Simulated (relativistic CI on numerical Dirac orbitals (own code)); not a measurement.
## Calculated levels, Fl CV

Computed by Dirac-Coulomb-Breit CI, KLI orbitals optimised for each configuration, a model potential for QED, unscaled Slater integrals (own radial code, finite nucleus).

Configurations in the expansion (outside the closed core 1s2): 2s²2p⁶, 2s²2p⁵3s, 2s²2p⁵3p, 2s²2p⁵3d, 2s2p⁶3s, 2s²2p⁵4s, 2s²2p⁵4p, 2s²2p⁴3s², 2s2p⁶3p, 2s²2p⁵4d, 2s²2p⁵4f, 2s2p⁶3d, 2s²2p⁴3s3p, 2s²2p⁴3s3d, 2s²2p⁴3p², 2s²2p⁴3p3d. Levels of other configurations are missing.

```tsv
No.	Configuration	Term	J	E (Ry)	%	Next component (%)	Landé g	Lifetime (s)
41	2s²2p⁵4f	¹D	2	2277.36	58	37 ³D	1.060	5.54e-16
42	2s²2p⁵4f	¹F	3	2277.43	43	41 ³D	1.124	5.88e-16
43	2s²2p⁵4f	³F	4	2277.53	72	23 ¹G	1.149	5.88e-16
44	2s²2p⁵3p	³D	1	2291.91	74	22 ¹P	0.563	6.09e-14
45	2s²2p⁵3p	³P	0	2301.86	65	34 ¹S		2.89e-14
46	2s2p⁶3s	³S	1	2339.04	100		1.900	4.22e-16
47	2s2p⁶3s	¹S	0	2345.94	99			4.19e-16
48	2s2p⁶3p	³P°	1	2359.51	67	33 ¹P°	1.232	1.56e-16
49	2s2p⁶3p	³P°	0	2360.21	100			4.21e-16
50	2s²2p⁵3p	³D	2	2548.59	50	33 ¹D	1.101	4.66e-15
51	2s²2p⁵3p	³P	1	2548.87	50	29 ³S	1.489	4.85e-15
52	2s²2p⁵3d	³F°	2	2569.60	75	20 ¹D°	0.701	6.41e-15
53	2s²2p⁵3d	³D°	1	2571.41	50	33 ¹P°	0.823	7.98e-17
54	2s2p⁶3p	³P°	2	2614.05	79	10 2s²2p⁵3d ³P°	1.401	4.91e-16
55	2s2p⁶3p	¹P°	1	2615.89	67	33 ³P°	1.155	2.60e-16
56	2s²2p⁵3d	³F°	3	2616.35	44	33 ¹F°	1.058	5.81e-14
57	2s²2p⁵3d	³P°	2	2616.88	38	28 ³D°	1.308	1.79e-15
58	2s2p⁶3d	³D	2	2635.90	62	38 ¹D	1.038	3.62e-16
59	2s2p⁶3d	³D	1	2635.92	100		0.488	3.87e-16
60	2s2p⁶3d	³D	3	2681.44	100		1.281	4.08e-16
61	2s2p⁶3d	¹D	2	2683.11	62	38 ³D	1.047	3.68e-16
62	2s²2p⁴3s²	³P	2	2766.15	66	33 ¹D	1.246	4.25e-16
63	2s²2p⁴3s²	¹S	0	2775.26	66	33 ³P		4.24e-16
64	2s²2p⁴3s3p	³D°	2	2781.64	23	23 ⁵P°	1.371	1.28e-15
65	2s²2p⁴3s3p	³D°	3	2783.24	40	23 ⁵D°	1.258	2.38e-15
66	2s²2p⁴3s3p	¹D°	2	2784.58	25	23 ³D°	1.127	4.96e-16
67	2s²2p⁴3s3p	³P°	1	2785.21	34	22 ³D°	1.229	4.21e-16
68	2s²2p⁴3s3p	³P°	0	2790.89	78	19 ⁵D°		8.31e-16
69	2s²2p⁴3s3p	³P°	1	2793.12	51	24 ¹P°	1.281	8.32e-16
70	2s²2p⁴3p²	³P	2	2805.22	30	18 ³D	1.247	1.79e-14
```

Energies count from the lowest computed level; ° marks odd parity; lifetimes are radiative, by E1, M1, E2, M2 decay to levels of this space only.

The mean weight of the leading LS term, summed over parents, in these 30 levels is 62 %, and that of the leading jj configuration (from the same eigenvectors) 98 %, so jj coupling describes them better and the LS labels are nominal.

At this charge energies of transitions that change n are usually good to better than 1 %, and those within a shell (Δn = 0) to a few per cent.

LS names give the leading component of a level, which can be under half, so a name can repeat, a term be missing and a line seem to break the LS rules.

Run time: the calculation behind this took 0.68 s of wall time on one thread (processor not recorded).
